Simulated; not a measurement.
C₈S⁺, 9 atoms. Hardware: 4 threads of Arm Neoverse V2 on a shared host.

Correlated methods freeze 13 core orbitals.

(1) How many basis functions does each of these runs have, and roughly what does it cost? PBE-D4/def2-TZVP, charge 1 doublet, energy and forces, from earlier orbitals; PBE0-D4/def2-SVP, charge 1 doublet, relaxation, 7 steps; LDA (SPW92)/def2-TZVP, charge 1 doublet, energy, from earlier orbitals; HF/def2-TZVP, charge 1 doublet, energy, from earlier orbitals; PBE-D4/def2-SVP, charge 1 doublet, energy, from earlier orbitals; MP2/def2-TZVP, charge 1 doublet, energy, from earlier orbitals; CCSD(T)/def2-SVP, charge 1 doublet, energy, from earlier orbitals; HSE06-D4/def2-TZVP, charge 1 doublet, energy, from earlier orbitals; PBE-D4/def2-SVP, charge 1 doublet, energy with a search over starts; PBE0-D4/def2-SVP, charge 1 doublet, energy, from earlier orbitals; PBE0-D4/def2-TZVP, charge 1 doublet, energy, from earlier orbitals.

Results:

(1) Other jobs shared the machine, so times can vary by a factor of up to 3. A dash marks memory too small to be measured apart from the calling script's.

```json
{"run": "PBE-D4/def2-SVP, charge 1 doublet, energy, from earlier orbitals", "functions": "130", "fitting or Cholesky vectors": "1469", "wall time": "9.5 s", "peak host memory (GiB)": "–"}
{"run": "LDA (SPW92)/def2-TZVP, charge 1 doublet, energy, from earlier orbitals", "functions": "285", "fitting or Cholesky vectors": "1701", "wall time": "10 s", "peak host memory (GiB)": "0.89"}
{"run": "PBE0-D4/def2-SVP, charge 1 doublet, energy, from earlier orbitals", "functions": "130", "fitting or Cholesky vectors": "1324", "wall time": "16 s", "peak host memory (GiB)": "–"}
{"run": "HF/def2-TZVP, charge 1 doublet, energy, from earlier orbitals", "functions": "285", "fitting or Cholesky vectors": "2186", "wall time": "30 s", "peak host memory (GiB)": "1.6"}
{"run": "HSE06-D4/def2-TZVP, charge 1 doublet, energy, from earlier orbitals", "functions": "285", "fitting or Cholesky vectors": "1711", "wall time": "41 s", "peak host memory (GiB)": "1.6"}
{"run": "MP2/def2-TZVP, charge 1 doublet, energy, from earlier orbitals", "functions": "285", "fitting or Cholesky vectors": "1801", "wall time": "44 s", "peak host memory (GiB)": "1.1"}
{"run": "PBE0-D4/def2-TZVP, charge 1 doublet, energy, from earlier orbitals", "functions": "285", "fitting or Cholesky vectors": "1711", "wall time": "52 s", "peak host memory (GiB)": "1.6"}
{"run": "PBE-D4/def2-TZVP, charge 1 doublet, energy and forces, from earlier orbitals", "functions": "285", "fitting or Cholesky vectors": "1701", "wall time": "58 s", "peak host memory (GiB)": "0.91"}
{"run": "PBE0-D4/def2-SVP, charge 1 doublet, relaxation, 7 steps", "functions": "130", "fitting or Cholesky vectors": "1496", "wall time": "62 s", "peak host memory (GiB)": "0.62"}
{"run": "CCSD(T)/def2-SVP, charge 1 doublet, energy, from earlier orbitals", "functions": "130", "fitting or Cholesky vectors": "1324", "wall time": "85 s", "peak host memory (GiB)": "2"}
{"run": "PBE-D4/def2-SVP, charge 1 doublet, energy with a search over starts", "functions": "130", "fitting or Cholesky vectors": "1469", "wall time": "3.4 min", "peak host memory (GiB)": "–"}
```
